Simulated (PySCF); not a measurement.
Job file and geometry (Å, from PBE0-D3(BJ)/def2-SVP) of an NMR shielding run on SMILES C[O](C)->[Sn]([F])([F])([F])([F])<-[O](C)C, C4H12F4O2Sn, GIAO PBE0/pcSseg-1 Sn:def2-TZVP NMR shielding, core potentials past Kr, else non-relativistic, gas phase (PySCF); density fitting, a coarse starting grid and PySCF grid level 2 are the driver's defaults:

```
$ OMP_NUM_THREADS=2 python probes_run.py task.json out

{"job": {"kind": "nmr", "xc": "PBE0", "basis": {"default": "pcSseg-1", "Sn": "def2-TZVP"}}, "charge": 0, "multiplicity": 1}
Sn    -1.087743    -0.052264    -1.109084
O     -0.903051     0.066275     1.146504
C     -1.870109    -0.696118     1.861941
C     -0.546010     1.291738     1.767886
H     -1.983396    -1.641198     1.320073
H     -2.831927    -0.162758     1.894902
H     -1.496260    -0.883635     2.880690
H     -1.419572     1.958051     1.842691
H     -0.143907     1.080750     2.771470
H      0.211662     1.766038     1.137456
F     -0.789899    -0.192899    -3.011375
O      1.166015    -0.060377    -0.879723
C      1.867285     0.687333    -1.867886
C      1.832893    -1.238087    -0.450925
H      1.284564     1.598529    -2.040266
H      1.949470     0.109527    -2.800712
H      2.866660     0.941921    -1.481436
H      1.954289    -1.941862    -1.289102
H      2.817530    -0.963328    -0.040834
H      1.207603    -1.702520     0.316899
F     -2.996788     0.016078    -0.834034
F     -0.744738     1.861520    -0.999230
F     -0.894938    -1.943466    -0.684283
```

Problem. Write the output of this run.

Solution. 
```
coarse grid: 89976 points
cycle   1  E = -920.7069454712  dE = -3.404e+01  |g| = 3.065e+00  |ddm| = 3.131e+01
cycle   2  E = -863.5155907288  dE =  5.719e+01  |g| = 1.353e+01  |ddm| = 3.618e+01
cycle   3  E = -922.9007093247  dE = -5.939e+01  |g| = 1.139e+00  |ddm| = 3.492e+01
cycle   4  E = -922.9045105582  dE = -3.801e-03  |g| = 1.125e+00  |ddm| = 1.629e+00
cycle   5  E = -923.1027236578  dE = -1.982e-01  |g| = 1.455e-01  |ddm| = 7.886e-01
cycle   6  E = -923.1073273074  dE = -4.604e-03  |g| = 6.443e-02  |ddm| = 1.836e-01
cycle   7  E = -923.1078740373  dE = -5.467e-04  |g| = 3.201e-02  |ddm| = 7.336e-02
cycle   8  E = -923.1080303263  dE = -1.563e-04  |g| = 9.345e-03  |ddm| = 2.694e-02
cycle   9  E = -923.1080428139  dE = -1.249e-05  |g| = 2.380e-03  |ddm| = 6.251e-03
cycle  10  E = -923.1080439513  dE = -1.137e-06  |g| = 5.762e-04  |ddm| = 1.767e-03
final grid: 192176 points
cycle  11  E = -923.1080485768  dE = -2.124e-07  |g| = 8.658e-04  |ddm| = 2.357e-03
cycle  12  E = -923.1080483947  dE =  1.821e-07  |g| = 1.358e-03  |ddm| = 1.255e-03
cycle  13  E = -923.1080487066  dE = -3.119e-07  |g| = 8.431e-05  |ddm| = 7.601e-04
cycle  14  E = -923.1080487078  dE = -1.186e-09  |g| = 2.274e-05  |ddm| = 6.233e-05
cycle  15  E = -923.1080487079  dE = -7.412e-11  |g| = 8.983e-06  |ddm| = 2.258e-05
converged SCF energy = -923.1080487079

GIAO shielding tensors (ppm)
atom      isotropic    diamagn.    paramagn.     s11        s22        s33       span
  0 Sn         nan         nan         nan        nan        nan        nan        nan
  1 O      297.852     406.433    -108.581    255.904    273.673    363.980    108.075
  2 C      120.820     245.730    -124.910     89.334     92.064    181.063     91.729
  3 C      120.816     247.784    -126.968     88.982     94.486    178.980     89.998
  4 H       26.438      30.395      -3.956     20.662     26.347     32.306     11.644
  5 H       27.693      28.864      -1.171     22.825     25.929     34.325     11.500
  6 H       28.268      29.411      -1.143     24.308     25.126     35.372     11.063
  7 H       27.831      30.334      -2.503     23.648     25.271     34.573     10.926
  8 H       28.273      30.995      -2.721     24.582     25.001     35.236     10.654
  9 H       26.838      33.321      -6.482     21.638     26.741     32.137     10.499
 10 F      336.980     474.123    -137.142    262.503    301.839    446.599    184.096
 11 O      297.839     406.491    -108.652    255.328    273.978    364.211    108.883
 12 C      120.895     245.713    -124.818     89.453     92.094    181.138     91.685
 13 C      120.787     247.795    -127.008     89.005     94.457    178.899     89.894
 14 H       26.426      30.389      -3.964     20.639     26.352     32.287     11.648
 15 H       27.709      28.846      -1.137     22.870     25.897     34.359     11.489
 16 H       28.263      29.416      -1.153     24.298     25.117     35.375     11.077
 17 H       27.831      30.335      -2.504     23.642     25.278     34.572     10.930
 18 H       28.276      30.999      -2.723     24.594     25.001     35.233     10.639
 19 H       26.837      33.337      -6.500     21.647     26.739     32.123     10.476
 20 F      337.115     474.121    -137.006    263.541    301.570    446.233    182.692
 21 F      335.941     476.903    -140.962    281.891    307.070    418.861    136.970
 22 F      335.697     476.895    -141.198    281.915    306.588    418.588    136.672
```

Problem. Turn these shieldings into chemical shifts. Shifts are taken against calculated references (same method and geometry level): H2O for ¹⁷O (334.56 ppm); ¹³C (184.41 ppm), ¹H (31.27 ppm) vs TMS; CFCl3 for ¹⁹F (177.25 ppm).

Solution. Averaging equivalent atoms: O 1/11: 36.7; C 2/3/12/13: 63.6; H 4/5/6/7/8/9/14/15/16/17/18/19: 3.71; F 21/22: -158.6; F 10/20: -159.8 ppm. No reference was computed at this level for Sn. Unscaled 19F shifts against computed CFCl3 carry errors that often reach 10 to 50 ppm. Experimental scales use liquid or dissolved standards, which lie at an offset from isolated H2O (liquid H2O: subtract about 36 ppm).

Sn is described by an effective core potential, so it has no shielding of its own here; spin–orbit effects on the atoms bonded to it, which can be large, are absent, and the values of these neighbours are rough. The averaged H atoms aren't alike in the static structure (σ from 26 to 28 ppm); the average presumes fast exchange among these sites.

Size and cost of the density-fitted run: 280 basis functions; peak memory 2.2 GiB.

Timing: the PBE0/pcSseg-1 Sn:def2-TZVP NMR shielding run behind this (23 atoms in its input) took 35 s on 2 threads of AMD EPYC 9R45. The host was shared with other jobs.
